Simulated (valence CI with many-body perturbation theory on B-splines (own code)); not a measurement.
Level structure of Pa8+

Level of theory: configuration interaction combined with many-body perturbation theory (CI+MBPT): five valence electrons over a frozen Dirac-Fock core [Xe] 4f14 5d10, a basis of 7 s, 7 p, 7 d, 7 f, 4 g, 2 h functions for each j, with the one-electron correlation potential Σ1 (screened to all orders), the two-electron term Σ2, the three-electron term Σ3, Breit, model QED; selected single and double excitations, second order for the rest, scaled by the run's own slope (own B-spline code, finite nucleus).

No measured spectrum was set against this ion. As an estimate, levels hold to about 250 cm⁻¹ or 0.2 % of their energy and the worst to 1 %, as in measured heavy ions of charge 2 to 7; those with d or f electrons hold less well. Among the levels kept, up to 1800 cm⁻¹ of a level comes from second order outside the variational space, and about a tenth of that is noise between levels of different J, which matters for small intervals.

Levels 181 to 225 of 225, with energies above the lowest level, (6s^2 6p1/2^2 6p3/2) J=3/2. "Leading %" is the weight of the configuration and term that name the level; weights of strongly mixed levels are sums over their largest components and can fall short. In the jj column 3d3/2^4 stands for four electrons in 3d with j = 3/2. Lifetimes count E1, E2, E3, M1 and M2 decay at the calculated energies, and are blank where another channel may lead or the interval is too uncertain; long ones can be off by a factor of two.

```
No.  Configuration  Term     J  E (cm⁻¹)  Leading %  Lifetime   Second component                     Leading jj
181        5f6s6p³    ⁴D   5/2    410140         11   47.0 ps     7 % 5f6s6p³ ⁴F  5f5/2 6s^2 6p1/2 6d3/2 (27 %)
182       6s²6p²7s    ²D   3/2    410350         29   30.2 ps   16 % 6s²6p²7s ²P     6s^2 6p1/2 6p3/2 7s (47 %)
183       6s²6p²6d    ²F   7/2    410770         41   67.9 ps   15 % 6s²6p²6d ²G      6s^2 6p3/2^2 6d5/2 (48 %)
184        5f6s6p³    ²H  11/2    411250         27    382 ps    26 % 5f6s6p³ ⁴G  5f7/2 6s 6p1/2 6p3/2^2 (45 %)
185       6s²6p²6d    ²S   1/2    411250         22   25.4 ps   17 % 6s²6p²6d ⁴P      6s^2 6p3/2^2 6d3/2 (26 %)
186       5f²6s²6p   ²P°   3/2    411450         87   2.44 ns                         5f7/2^2 6s^2 6p3/2 (68 %)
187      5f6s²6p6d    ⁴G   5/2    412240         12   56.3 ps   7 % 5f6s²6p6d ²D  5f5/2 6s^2 6p1/2 6d5/2 (43 %)
188        5f6s6p³    ⁴P   3/2    412470         19   72.8 ps  10 % 5f6s²6p6d ²P  5f7/2 6s 6p1/2 6p3/2^2 (25 %)
189      5f6s²6p6d    ²H   9/2    412570         11    141 ps   8 % 5f6s²6p6d ²G  5f7/2 6s^2 6p1/2 6d5/2 (43 %)
190       6s²6p²6d    ²D   3/2    413250         11   27.8 ps   6 % 5f6s²6p6d ⁴P      6s^2 6p3/2^2 6d3/2 (29 %)
191      5f6s²6p6d    ⁴G   5/2    413700         14   30.3 ps     6 % 5f6s6p³ ⁴F  5f5/2 6s^2 6p1/2 6d5/2 (33 %)
192       6s²6p²7p   ²P°   3/2    414100         29   82.6 ps  23 % 6s²6p²7p ⁴D°      6s^2 6p1/2^2 7p3/2 (93 %)
193       6s²6p²6d    ²F   7/2    414790         12   29.2 ps   9 % 5f6s²6p6d ⁴G      6s^2 6p3/2^2 6d3/2 (28 %)
194      5f6s²6p6d    ⁴F   7/2    415150         16   41.2 ps    13 % 5f6s6p³ ⁴F  5f7/2 6s 6p1/2 6p3/2^2 (26 %)
195        5f6s6p³    ²H  11/2    415960         12    203 ps   11 % 5f²6s6p² ⁴H  5f5/2 5f7/2 6s 6p1/2^2 (37 %)
196      5f6s²6p6d    ²F   5/2    416240         13   57.4 ps    9 % 5f²6s6p² ⁶G  5f7/2 6s^2 6p1/2 6d5/2 (25 %)
197      5f6s²6p6d    ⁴H   9/2    416440         13   22.8 ps  12 % 5f6s²6p6d ⁴G  5f7/2 6s^2 6p1/2 6d3/2 (58 %)
198      5f6s²6p6d    ²D   5/2    416960         14   36.1 ps  10 % 5f6s²6p6d ⁴F  5f7/2 6s 6p1/2 6p3/2^2 (22 %)
199      5f6s²6p6d    ²F   7/2    417040          9   41.4 ps    9 % 5f²6s6p² ⁶I  5f5/2 6s^2 6p1/2 6d5/2 (39 %)
200       6s²6p²6d    ²P   1/2    417090         26   31.2 ps    23 % 5f6s6p³ ⁴P      6s^2 6p3/2^2 6d3/2 (28 %)
201      5f6s²6p6d    ⁴D   7/2    418280         21   27.4 ps  12 % 5f6s²6p6d ²G  5f7/2 6s^2 6p1/2 6d3/2 (36 %)
202      5f6s²6p6d    ²D   3/2    418640         13   56.9 ps     9 % 5f6s6p³ ⁴F  5f7/2 6s 6p1/2 6p3/2^2 (19 %)
203        5f6s6p³    ²P   1/2    419280         44    121 ps    18 % 5f6s6p³ ⁴D  5f7/2 6s 6p1/2 6p3/2^2 (56 %)
204       5f²6s6p²    ⁶I   9/2    419380         10    118 ps    7 % 5f²6s6p² ⁶D  5f5/2 5f7/2 6s 6p1/2^2 (51 %)
205       5f²6s6p²    ⁶G   7/2    419790          8   71.5 ps    8 % 5f²6s6p² ⁶F  5f5/2 5f7/2 6s 6p1/2^2 (33 %)
206        5f6s6p³    ⁴H  11/2    420820         22   55.6 ps  18 % 5f6s²6p6d ⁴I  5f5/2 6s^2 6p1/2 6d5/2 (43 %)
207      5f6s²6p6d    ⁴F   9/2    420970         11   55.4 ps    11 % 5f6s6p³ ⁴H  5f5/2 6s 6p1/2 6p3/2^2 (24 %)
208       5f²6s6p²    ⁶G  13/2    421150         17    144 ps  12 % 5f6s²6p6d ⁴I      5f7/2^2 6s 6p1/2^2 (30 %)
209      5f6s²6p6d    ⁴P   5/2    421190          9   20.2 ps   9 % 5f6s²6p6d ⁴F  5f7/2 6s^2 6p1/2 6d3/2 (54 %)
210       6s²6p²6d    ²D   3/2    422360         13   28.3 ps  12 % 5f6s²6p6d ⁴F      6s^2 6p3/2^2 6d3/2 (35 %)
211      5f6s²6p6d    ⁴D   1/2    423310         24   42.2 ps  12 % 5f6s²6p6d ⁴P  5f5/2 6s^2 6p1/2 6d5/2 (46 %)
212      5f6s²6p6d    ⁴G   7/2    423900         15   45.7 ps     8 % 5f6s6p³ ⁴F  5f5/2 6s 6p1/2 6p3/2^2 (39 %)
213        5f6s6p³    ⁴G   5/2    424170         34   59.5 ps     9 % 5f6s6p³ ⁴F  5f5/2 6s 6p1/2 6p3/2^2 (63 %)
214      5f6s²6p6d    ⁴D   3/2    425660         14   27.1 ps    9 % 6s²6p²6d ²D  5f5/2 6s^2 6p1/2 6d5/2 (21 %)
215      5f6s²6p6d    ⁴F   9/2    425690         14   50.2 ps    13 % 5f6s6p³ ²G  5f7/2 6s^2 6p1/2 6d5/2 (44 %)
216       5f²6s6p²    ⁶G   5/2    425910         10   53.8 ps   6 % 5f6s²6p6d ⁴P  5f5/2 5f7/2 6s 6p1/2^2 (32 %)
217      5f6s²6p6d    ⁴F   7/2    426290         10   55.9 ps    10 % 5f6s6p³ ⁴G  5f7/2 6s 6p1/2 6p3/2^2 (22 %)
218      5f6s²6p6d    ⁴D   1/2    426400         22   41.0 ps   11 % 5f²6s6p² ⁶D  5f5/2 6s^2 6p1/2 6d5/2 (50 %)
219      5f6s²6p6d    ⁴G  11/2    426840         22   42.9 ps  14 % 5f6s²6p6d ²H  5f7/2 6s^2 6p1/2 6d5/2 (52 %)
220        5f6s6p³    ²P   3/2    427940         15   64.0 ps   12 % 5f²6s6p² ⁶D  5f5/2 5f7/2 6s 6p1/2^2 (36 %)
221       5f²6s6p²    ⁴H   7/2    428030         14   74.1 ps    10 % 5f6s6p³ ²G  5f5/2 5f7/2 6s 6p1/2^2 (29 %)
222       5f²6s6p²    ⁶D   9/2    428480         10   91.6 ps    9 % 5f²6s6p² ⁶F  5f5/2 6s 6p1/2 6p3/2^2 (17 %)
223      5f6s²6p6d    ²H   9/2    429080          9   80.6 ps    8 % 5f²6s6p² ⁴I  5f5/2 5f7/2 6s 6p1/2^2 (26 %)
224      5f6s²6p6d    ⁴I  13/2    430010         17   92.8 ps    16 % 5f6s6p³ ⁴H      5f7/2^2 6s 6p1/2^2 (40 %)
225       6s²6p²6d    ²D   5/2    430090         31    106 ps    9 % 6s²6p²6d ⁴D      6s^2 6p3/2^2 6d5/2 (45 %)
```

Where two levels of one J and parity lie close, their mixing, g and order are uncertain.

Timing: the calculation behind this took 20 min of wall time on one thread of Intel Xeon 6975P-C (Granite Rapids). The host was shared with other jobs.
